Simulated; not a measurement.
Values are calculated unless marked as measured or tabulated.
Ba3.5+, 52.5 electrons, occupied as [Kr] 4d10 5s2 5p(up 2.5, down 2) (fractional occupations, a model configuration). Level of theory: scalar-relativistic Kohn-Sham, r2SCAN, spin-polarised, spherical densities, finite nucleus; meta-GGA in the generalised Kohn-Sham scheme; Fermi nuclear charge, rms radius 4.8378 fm (a radial shooting solver on a logarithmic mesh with Libxc functionals).

Normalised radial functions P(r) = r R(r), r in bohr:

```
   r/bohr * 4p down, o 4d down, + 5s down (the largest magnitude, 1.37, reaches the edge; | marks zero, & curves that meet)
 0.002386                             &+
 0.002733                             &+
 0.003132                             & +
 0.003617                             & +
 0.004144                             & +
 0.004785                             & +
 0.005482                             o*+
 0.006281                             o*+
 0.007254                             o* +
 0.008311                             o* +
 0.009522                             o* +
    0.011                             o *+
   0.0126                             o *+
  0.01455                             o  &
  0.01667                             o  &
   0.0191                             o + *
  0.02206                             o +  *
  0.02527                             |&    *
  0.02918                             +o     *
  0.03343                             +o      *
   0.0383                            +| o      *
  0.04424                           + | o       *
  0.05068                          +  |  o      *
  0.05806                         +   |   o     *
  0.06706                         +   |    o    *
  0.07683                        +    |     o *
  0.08873                         +   |     * o
   0.1017                          +  |  *      o
   0.1165                            &|          o
   0.1345                       *     |+           o
   0.1541                   *         |  +         o
   0.1765                *            |    +        o
   0.2039              *              |      +     o
   0.2336              *              |     +    o
   0.2698                 *           |    + o
   0.3091                       *     | &
   0.3541                         o + |*
   0.4089                   o   +     |         *
   0.4685             o      +        |                 *
   0.5411        o          +         |                       *
   0.6199     o              +        |                          *
   0.7102    o                   +    |                          *
   0.8202      o                      |+                     *
   0.9397         o                   |      +           *
    1.077             o               |            &
    1.243                 o           |       *        +
    1.424                     o       |    *             +
    1.645                        o    | *               +
    1.885                          o  |*             +
    2.159                            o*           +
    2.494                            o*       +
    2.857                             &    +
    3.273                             &  +
     3.78                             &+
    4.331                             &
    5.002                             &
     5.73                             &
```

4p down: eigenvalue -217.45 eV, 2 radial nodes at r = 0.113, 0.346 bohr, <r> = 0.715 bohr, 90 % of the charge inside 1.04 bohr. 4d down: eigenvalue -123.67 eV, 1 radial node at r = 0.325 bohr, <r> = 0.798 bohr, 90 % of the charge inside 1.20 bohr. 5s down: eigenvalue -64.469 eV, 4 radial nodes at r = 0.0316, 0.125, 0.331, 0.796 bohr, <r> = 1.60 bohr, 90 % of the charge inside 2.28 bohr.

Timing: the run behind this took 0.17 s of wall time on one thread (processor not recorded).
